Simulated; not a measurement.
```yaml
crystal:
  periodic: [false, false, false]
  atoms:
    - {symbol: Sn, position_ang: [1.029229, 0.108118, -1.186002]}
    - {symbol: Sn, position_ang: [-1.479947, 0.369121, 0.388089]}
    - {symbol: F, position_ang: [0.450708, -0.477240, 0.797913]}
basis:
  gaussian: {orbitals: def2-mTZVP, final_grid: {core_spheres: 1, valence_spheres: 1, degree: 3}}
total_charge: 2
magnetization: {spin_polarized: true, initial_magnetization: 1}
hamiltonian: {xc: {name: PBE}}
scf: {lower_state_search: off}
```

```sh
$ dft run in.yaml --threads 4 --pin off --events-out ev --progress --plain --max-ram 3916MiB
```

It prints (some lines left out):

```
Functional definition: PBE
897 factors; their error is unknown
mean field evaluation 1: about -14322.6901 eV, gradient 1.1e2 eV
mean field evaluation 2: about -13917.8558 eV, gradient 2.0e2 eV
mean field evaluation 4: about -14355.8713 eV, gradient 3.2e1 eV
mean field evaluation 8: about -14360.3256 eV, gradient 1.6e-1 eV
mean field evaluation 16: about -14418.1828 eV, gradient 5.9e1 eV
mean field -14432.73913315 eV, -530.3933802812 hartree, gradient 2.9e-6 eV, S^2 0.761038; 0 other end points of the search recorded, 0 dependent functions left out
reference -14432.73914178 eV, -530.3933805986 hartree; 26, 25 occupied and 65, 66 virtual orbitals, 897 factors
Total energy: -14432.73914178 eV, -530.3933805986 hartree
Checks for a lower state left out: stability, starts, cluster_reference, orbital_swaps, neighbouring_geometries, increment
```

(1) Something in this input is off. What?

Results:

(1) The integration grid is far too coarse. The calculation finished and met its thresholds. The result belongs to that input, not to the species as meant.

Time and hardware: the calculation behind this (3 atoms in its input) took 0.8 s on 4 threads of Arm Neoverse V2. The host was shared, and the program was a development build.
